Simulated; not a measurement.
**Abstraction of H: C2H3FSi + CCl2F → C2H2FSi + CHCl2F**

Species: C2H3FSi `C#C[SiH2]F`, singlet; CCl2F `F[C](Cl)Cl`, doublet; C2H2FSi `C#C[SiH]F`, doublet; CHCl2F (dichlorofluoromethane) `FC(Cl)Cl`, singlet. A radical takes H: the energy is the difference in strength between the Si–H bond broken and the C–H bond made.

Shapes, held fixed at every level: PBE0-D4/def2-TZVP. Programs: an electronic-structure code. The zero-point and thermal change to 298 K, harmonic and unscaled (PBE0-D4/def2-TZVP), is +8.4 kJ/mol.

```
               level                    kind  ΔH(298 K) (kJ/mol)  less CCSD(T)/CBS estimate core time (sum over the molecules)
         HF/def2-SVP            Hartree–Fock                +1.7                      +14.4                                  –
r2SCAN-D4/def2-TZVPP                meta-GGA               -10.6                       +2.1                               54 s
 B3LYP-D4/def2-TZVPP           global hybrid               -10.5                       +2.2                               34 s
 BHLYP-D4/def2-TZVPP           global hybrid                -5.3                       +7.4                               31 s
  wB97M-V/def2-TZVPP  range-separated hybrid               -10.9                       +1.8                            1.7 min
  wB97X-V/def2-TZVPP  range-separated hybrid                -6.3                       +6.4                               78 s
        MP2/def2-SVP     perturbation theory                -3.5                       +9.2                                  –
CCSD(T)/CBS estimate   coupled cluster or CI               -12.7                        0.0                             11 min
```

The highest level, CCSD(T)/CBS estimate, gives ΔH(298 K) = -12.7 kJ/mol; the levels span -12.7 to +1.7. They disagree on the sign: 1 of 8 are positive. The column of differences is taken from that level and isn't an error. No measured value is set beside it here. Spin contamination: C2H2FSi (⟨S²⟩ up to 0.82). Open shells run unrestricted unless RO is named. The CBS estimate extrapolates MP2 from def2-TZVPP and def2-QZVPP and adds CCSD(T) − MP2 in the triple-zeta set, cores frozen. Core time is wall time times threads, on shared x86 and Arm servers, and rough.

Wall times, where recorded: CCSD(T)/def2-SVP single point (3 runs, 5 to 7 atoms), 1.3 to 8.5 s each; BHLYP-D4/def2-TZVPP single point (3 runs, 5 to 7 atoms), 1.8 to 7.5 s each; B3LYP-D4/def2-TZVPP single point (3 runs, 5 to 7 atoms), 2.5 to 7.5 s each; r2SCAN-D4/def2-TZVPP single point (3 runs, 5 to 7 atoms), 2.9 to 12 s each; wB97X-V/def2-TZVPP single point (3 runs, 5 to 7 atoms), 5.5 to 18 s each; wB97M-V/def2-TZVPP single point (3 runs, 5 to 7 atoms), 6.5 to 23 s each; PBE0-D4/def2-TZVP vibrational analysis (4 runs, 4 to 7 atoms), 27 s to 4.4 min each. They ran on 2 threads (processor not recorded). This isn't a like-for-like benchmark. The program was a development build.
